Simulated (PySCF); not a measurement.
The same groups moved round the core (butadiene amino+boryl). Gas-phase values, no solvent. One relaxed conformer stands for each flexible species; it need not be the lowest. Strings in code marks are SMILES.

The four lowest singlet excitations (Tamm–Dancoff). Calculation: PBE-D3(BJ)/def2-TZVP // PBE0-D4/def2-TZVP in PySCF. Excitations are Tamm–Dancoff values on a coarser integration grid. The basis has no diffuse functions, so Rydberg states are missing or too high.

```
state  energy (eV)  wavelength (nm)  oscillator strength
-----  -----------  ---------------  -------------------
S1            3.87              320                0.541
S2            4.37              284                0.000
S3            4.80              258                0.001
S4            4.87              254                0.004
```

Problem. Name which member gives these states.
A) `BC(=C)C(=C)N`
B) `B/C=C/C=C\N`
C) `B/C=C\C=C/N`
D) `B/C=C/C=C/N`

Solution. C, `B/C=C\C=C/N`
